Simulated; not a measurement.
Mulliken charges of C2H4BFS, SMILES `CC1SB1F` from PBE/def2-TZVPP (PBE0-D4/def2-TZVP geometry).

```json
{"atom": "C1", "x (Å)": "-0.479", "y (Å)": "-0.995", "z (Å)": "-0.324", "charge (e)": "-0.217"}
{"atom": "C2", "x (Å)": "-0.156", "y (Å)": "0.258", "z (Å)": "0.443", "charge (e)": "-0.118"}
{"atom": "S3", "x (Å)": "1.624", "y (Å)": "0.406", "z (Å)": "1.144", "charge (e)": "-0.190"}
{"atom": "B4", "x (Å)": "0.779", "y (Å)": "1.355", "z (Å)": "-0.049", "charge (e)": "0.344"}
{"atom": "F5", "x (Å)": "0.925", "y (Å)": "2.366", "z (Å)": "-0.868", "charge (e)": "-0.199"}
{"atom": "H6", "x (Å)": "-0.586", "y (Å)": "-1.858", "z (Å)": "0.337", "charge (e)": "0.088"}
{"atom": "H7", "x (Å)": "0.291", "y (Å)": "-1.223", "z (Å)": "-1.063", "charge (e)": "0.084"}
{"atom": "H8", "x (Å)": "-1.428", "y (Å)": "-0.860", "z (Å)": "-0.854", "charge (e)": "0.090"}
{"atom": "H9", "x (Å)": "-0.881", "y (Å)": "0.504", "z (Å)": "1.217", "charge (e)": "0.117"}
```

Problem. By hand: the dipole of these point charges (1 e Å = 4.8032 D).

Solution. Σ q r = (-0.361, -0.181, -0.038) e Å, of length 0.406 e Å = 1.95 D.

Problem. How does the dipole of the full density compare? (An estimate is asked.)

Solution. Computed: (-0.288, -0.175, -0.027) e Å, 1.62 D; the point charges give 1.20 times that, at 5° from its direction.

Point charges leave out the atoms' own dipoles, such as those of lone pairs, and Mulliken's split depends on the basis, so the two needn't agree.

Wall-clock times of runs on this molecule (9 atoms): PBE0-D4/def2-TZVPP single point, 3.9 s; PBE0-D4/def2-TZVP relaxation, 34 s; PBE0-D4/def2-TZVP vibrational analysis, 3.2 min. They ran on 2 threads of Arm Neoverse V1. The hosts were shared, so the times are rough. The program was a development build.
